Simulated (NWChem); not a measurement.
```tsv
	SMILES	formula	geometry optimised at
A	O[Si@H]1CCO1	C2H6O2Si	PBE0/def2-SVP
B	[NH2][Ge][SiH3]	GeSiNH5, singlet	PBE0/def2-SVP
C	[SiH2](O)CO	CH6O2Si	PBE0/def2-SVP
D	[SeH][SiH2]F	SiH3SeF	B3LYP/6-31G* (spherical d)
```

Q: Rank by dipole moment, lowest first, as NWChem gives it at PBE0/def2-TZVPP. Flexible species stand in one conformer each, which need not be the lowest.

A: D (1.16 D), B (1.84 D), A (2.16 D), C (2.97 D)
